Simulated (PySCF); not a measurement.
Computed IR spectrum (relative IR intensity) of a molecule C2H7FOSi2. The structure is a stationary point at PBE-D3(BJ)/def2-SVP. One conformer was computed; it need not be the lowest. Computed with PBE-D3(BJ)/def2-SVP in PySCF. Frequencies are harmonic and unscaled.

Lines under 2 % of the strongest are left out, and lines within 2 cm⁻¹ are merged.

```json
[
 {"ν (cm⁻¹)": "242", "relative intensity": "2.1"},
 {"ν (cm⁻¹)": "310", "relative intensity": "4.1"},
 {"ν (cm⁻¹)": "395", "relative intensity": "2.5"},
 {"ν (cm⁻¹)": "528", "relative intensity": "11"},
 {"ν (cm⁻¹)": "592", "relative intensity": "2.2"},
 {"ν (cm⁻¹)": "668", "relative intensity": "3.1"},
 {"ν (cm⁻¹)": "698", "relative intensity": "11"},
 {"ν (cm⁻¹)": "709", "relative intensity": "13"},
 {"ν (cm⁻¹)": "796", "relative intensity": "7.8"},
 {"ν (cm⁻¹)": "831", "relative intensity": "96"},
 {"ν (cm⁻¹)": "884", "relative intensity": "40"},
 {"ν (cm⁻¹)": "913", "relative intensity": "22"},
 {"ν (cm⁻¹)": "916", "relative intensity": "20"},
 {"ν (cm⁻¹)": "954", "relative intensity": "82"},
 {"ν (cm⁻¹)": "964", "relative intensity": "10"},
 {"ν (cm⁻¹)": "978", "relative intensity": "8.2"},
 {"ν (cm⁻¹)": "1005", "relative intensity": "4.4"},
 {"ν (cm⁻¹)": "1054", "relative intensity": "100"},
 {"ν (cm⁻¹)": "1370", "relative intensity": "4.9"},
 {"ν (cm⁻¹)": "1619", "relative intensity": "4.2"},
 {"ν (cm⁻¹)": "2162", "relative intensity": "24"},
 {"ν (cm⁻¹)": "2173", "relative intensity": "31"},
 {"ν (cm⁻¹)": "2193", "relative intensity": "32"},
 {"ν (cm⁻¹)": "2223", "relative intensity": "38"},
 {"ν (cm⁻¹)": "3053", "relative intensity": "3.1"}
]
```

Question: Which structure fits?
(A) C[SiH2][Si@@H](F)C=O
(B) C=C[Si@@H](F)O[SiH3]
(C) F[Si@@H]1C[C@H]([SiH3])O1
(D) F[C@H]1[SiH2]O[C@H]1[SiH3]

Answer: B, C=C[Si@@H](F)O[SiH3]
